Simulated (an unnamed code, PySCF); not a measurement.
Gas-phase reaction 6 R1 → P1 + 9 P2, each structure at its B3LYP-D3(BJ)/def2-TZVP stationary point, reached from a drawn start (curvature not checked).
R1: CH4 (SMILES C), charge 0, multiplicity 1.
P1: C6H6 (SMILES c1ccccc1), charge 0, multiplicity 1.
P2: H2 (SMILES [H][H]), charge 0, multiplicity 1.

P less R. No zero-point or thermal terms.

The values were computed with the unnamed code with Gaussian orbitals; PySCF for the D3/D4 terms. No computed number here is a measurement.

Question: Predict the reaction energy from B3LYP-D3(BJ)/def2-TZVPP.

Answer: 7.24 eV

Question: What is the computed reaction energy (HF/cc-pVTZ)?

Answer: 8.27 eV

Question: What is the computed reaction energy (BLYP/def2-TZVPP)?

Answer: 6.96 eV
